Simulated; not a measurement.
The ruthenium ion Ru2+, 42 electrons, occupied as [Kr] 4d6.

All-electron calculation, Dirac Kohn-Sham, PBE, spin-unpolarised, spherical densities, finite nucleus; open shells are shared between the two j in proportion to 2j + 1; Fermi nuclear charge, rms radius 4.4809 fm. Program: a radial shooting solver on a logarithmic mesh with Libxc functionals.

Energy parts (hartree):
part                        energy
total                  -4530.52845
kinetic                 4714.44829
electron-nucleus      -10929.10753
Hartree                 1817.21981
exchange-correlation    -133.08903

Orbitals (lengths in bohr, moments of r in powers of bohr; r(max) is where P^2 peaks):
| orbital | occ. | eigenvalue (hartree) | r(max) | <r> | <r^2> | <r^4> |
|---|---|---|---|---|---|---|
| 1s1/2 | 2 | -806.4876 | 0.02171 | 0.03344 | 0.001510 | 5.909e-06 |
| 2s1/2 | 2 | -116.5717 | 0.1230 | 0.1453 | 0.02495 | 0.001074 |
| 2p1/2 | 2 | -107.7710 | 0.09548 | 0.1236 | 0.01876 | 0.0007079 |
| 2p3/2 | 4 | -102.9596 | 0.09947 | 0.1284 | 0.02011 | 0.0008016 |
| 3s1/2 | 2 | -21.14511 | 0.3618 | 0.4024 | 0.1855 | 0.05312 |
| 3p1/2 | 2 | -17.73069 | 0.3486 | 0.3956 | 0.1822 | 0.05396 |
| 3p3/2 | 4 | -16.91431 | 0.3581 | 0.4063 | 0.1919 | 0.05972 |
| 3d3/2 | 4 | -10.87165 | 0.2995 | 0.3821 | 0.1749 | 0.05847 |
| 3d5/2 | 6 | -10.71260 | 0.3023 | 0.3856 | 0.1780 | 0.06041 |
| 4s1/2 | 2 | -3.54473 | 0.9142 | 1.016 | 1.170 | 2.062 |
| 4p1/2 | 2 | -2.52585 | 0.9652 | 1.100 | 1.386 | 3.028 |
| 4p3/2 | 4 | -2.40025 | 0.9897 | 1.130 | 1.462 | 3.374 |
| 4d3/2 | 2.4 | -0.89512 | 1.186 | 1.516 | 2.749 | 14.25 |
| 4d5/2 | 3.6 | -0.88142 | 1.197 | 1.532 | 2.807 | 14.87 |
| 5s1/2 | 0 | -0.70049 | 2.431 | 2.750 | 8.503 | 107.4 |
| 5p1/2 | 0 | -0.50330 | 2.870 | 3.261 | 11.97 | 215.1 |
| 5p3/2 | 0 | -0.49050 | 2.942 | 3.332 | 12.50 | 233.6 |

The highest occupied level is 4d5/2 at -23.985 eV. The density falls to 0.001 e/bohr^3 at r = 3.49 bohr. Summed over all electrons, <r^2> = 31.10 bohr^2, which gives a Langevin (diamagnetic) susceptibility term of -24.6 x 10^-6 cm^3/mol. The electron density at the nucleus is 1.101e+05 e/bohr^3.

Run on one thread of a shared host, so times are rough (Arm Neoverse N1): 0.16 s of CPU time, 0.16 s wall, 14 iterations on 2254 mesh points.
